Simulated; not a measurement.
`C=[CH][GeH2][OH]` and `C=[CH][GeH2][CH]=C` differ in one atom or group.

PBE0-D4/def2-TZVP geometries, multiplicity 1. Each molecule was computed in one conformer, which needn't be the lowest.

Scalar relativity is left out up to krypton.

```tsv
property	`C=[CH][GeH2][OH]`
size of the dipole moment (ωB97M-V/def2-TZVPP) / D	1.70
HOMO energy (PBE/def2-TZVPP) / eV	-6.72
HOMO energy (ωB97M-V/def2-TZVPP) / eV	-10.24
LUMO energy (PBE0/def2-TZVPP) / eV	-0.41
LUMO energy (ωB97M-V/def2-TZVPP) / eV	1.68
size of the dipole moment (PBE/def2-TZVPP) / D	1.59
```

Give the same properties after the change, and the shifts. (Estimate.)

The program gave:
```json
{"property": "size of the dipole moment (ωB97M-V/def2-TZVPP) / D", "`C=[CH][GeH2][CH]=C`": "0.70", "shift": "-1.00"}
{"property": "HOMO energy (PBE/def2-TZVPP) / eV", "`C=[CH][GeH2][CH]=C`": "-6.60", "shift": "0.12"}
{"property": "HOMO energy (ωB97M-V/def2-TZVPP) / eV", "`C=[CH][GeH2][CH]=C`": "-9.92", "shift": "0.32"}
{"property": "LUMO energy (PBE0/def2-TZVPP) / eV", "`C=[CH][GeH2][CH]=C`": "-0.43", "shift": "-0.02"}
{"property": "LUMO energy (ωB97M-V/def2-TZVPP) / eV", "`C=[CH][GeH2][CH]=C`": "1.62", "shift": "-0.06"}
{"property": "size of the dipole moment (PBE/def2-TZVPP) / D", "`C=[CH][GeH2][CH]=C`": "0.68", "shift": "-0.91"}
```

Dipoles are sizes alone; their direction can turn.

Positive LUMOs are unbound, so they and the gaps depend on the basis.

Wall-clock times of runs on species here (10 to 13 atoms): PBE0-D4/def2-TZVPP single point (2 runs), 2.3 to 4 s each; wB97M-V/def2-TZVPP single point (2 runs), 8.5 to 19 s each; PBE0-D4/def2-TZVP relaxation (2 runs), 21 to 35 s each. They ran on 4 threads of Arm Neoverse V2 or Intel Xeon Platinum 8375C. The hosts were shared, so the times are rough. The program was a development build.
